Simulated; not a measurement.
Reactions of CH$_{7}$NOSi$_{2}$ (`NC1O[SiH]1[SiH3]`).

Isolated molecules relaxed with PBE0-D4/def2-TZVP; ΔE leaves out vibrations. CCSD(T)/CBS is the MP2 limit (def2-TZVPP, def2-QZVPP) plus CCSD(T) − MP2 in def2-TZVPP, frozen cores. This one scheme is used for every species. DFT in def2-TZVPP. B3LYP here is the variant with VWN-RPA as its local correlation; programs differ in this. Elements past krypton have def2 core potentials. For In outer-core shells are correlated without core-valence functions, which leaves a few kJ/mol of doubt a bond. Each species was taken in one conformer, which may not be the lowest.

```tsv
reaction	CCSD/CBS(def2) (kJ/mol)	B3LYP-D4 (kJ/mol)
`N[C@H]1O[Si@@H]1[SiH3]` + `CC(C)S` → `CC(C)S[SiH3]` + `NC1O[SiH2]1`	-53	-50
`N[C@H]1O[Si@@H]1[SiH3]` + `C=CCN` → `C=CCN[SiH3]` + `NC1O[SiH2]1`	-51	-49
`N[C@H]1O[Si@@H]1[SiH3]` + `[OH][In]([OH])[Cl]` → `[OH][In]([Cl])[O][SiH3]` + `NC1O[SiH2]1`	-101	-91
`N[C@H]1O[Si@@H]1[SiH3]` + `BNC=C` → `BN([SiH3])C=C` + `NC1O[SiH2]1`	-31	-23
`N[C@H]1O[Si@@H]1[SiH3]` + `C[SiH](N)S` → `C[SiH](S)N[SiH3]` + `NC1O[SiH2]1`	-57	-54
`N[C@H]1O[Si@@H]1[SiH3]` + H–F → `F[C@H]1O[Si@H]1[SiH3]` + NH₃	21	12
`N[C@H]1O[Si@@H]1[SiH3]` + `CS[SiH2]O` → `CS[SiH2]O[SiH3]` + `NC1O[SiH2]1`	-105	-102
```

Problem. Give the CCSD(T)/CBS values in the same order. (Best estimate.)

Solution. The calculation gave: -53, -48, -97, -30, -55, 23, -102 kJ/mol.

Largest T1 diagnostic: 0.016, for `[OH][In]([OH])[Cl]`.

Wall times of runs on species here (2 to 15 atoms): PBE0-D4/def2-TZVPP single point (17 runs), 0.15 to 6.5 s each on 2 to 4 threads, plus one NVIDIA H100 GPU for 3 of the runs; PBE0-D4/def2-TZVP vibrational analysis (11 runs), 1.2 s to 4.5 min each on 2 to 4 threads, plus one NVIDIA H100 GPU for one of the runs. They ran on various AMD EPYC and Arm Neoverse processors (where recorded). Some hosts and some GPUs were shared, so the times are rough. The program was a development build.
